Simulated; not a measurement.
Results of a calculation; reference values are marked as such.
All-electron atom: Pr2+ in [Xe] 4f3 (the NIST ground configuration). Level of theory: non-relativistic Kohn-Sham, LDA (Slater exchange, Perdew-Wang correlation), spin-unpolarised, spherical densities, point nucleus; relativity is left out, which matters for an element this heavy (a radial shooting solver on a logarithmic mesh with Libxc functionals).

Radial electron density D(r) = 4 pi r^2 rho(r):

```
   r/bohr * D(r) (the largest magnitude, 99.6, reaches the edge; | marks zero)
 0.002255 |   *
 0.002604 |    *
 0.002983 |     *
 0.003445 |       *
 0.003947 |         *
 0.004559 |           *
 0.005223 |              *
 0.006032 |                 *
  0.00691 |                    *
 0.007981 |                        *
 0.009143 |                            *
  0.01056 |                                *
   0.0121 |                                   *
  0.01397 |                                      *
  0.01601 |                                        *
  0.01849 |                                        *
  0.02118 |                                        *
  0.02446 |                                       *
  0.02802 |                                     *
  0.03236 |                                    *
  0.03708 |                                    *
  0.04282 |                                      *
  0.04906 |                                          *
  0.05666 |                                               *
  0.06491 |                                                   *
  0.07497 |                                                      *
  0.08589 |                                                      *
  0.09919 |                                                  *
   0.1136 |                                              *
   0.1312 |                                          *
   0.1504 |                                         *
   0.1736 |                                            *
   0.1989 |                                              *
   0.2298 |                                              *
   0.2632 |                                         *
    0.304 |                                *
   0.3483 |                       *
   0.4022 |                  *
   0.4608 |                 *
   0.5322 |                    *
   0.6097 |                    *
   0.7042 |                  *
   0.8068 |              *
   0.9317 |         *
    1.067 |      *
    1.233 |    *
    1.412 |    *
    1.631 |   *
    1.869 |  *
    2.158 | *
    2.473 |*
    2.856 |*
    3.272 *
    3.778 *
    4.329 *
    4.999 *
    5.727 *
```

D(r) has 4 maxima, at r = 0.0189, 0.0793, 0.214, 0.591 bohr, and minima at 0.0345, 0.144, 0.429 bohr, inside which lie 1.98, 11.42, 29.08 electrons.

The calculation behind this took 0.11 s on one thread (processor not recorded).
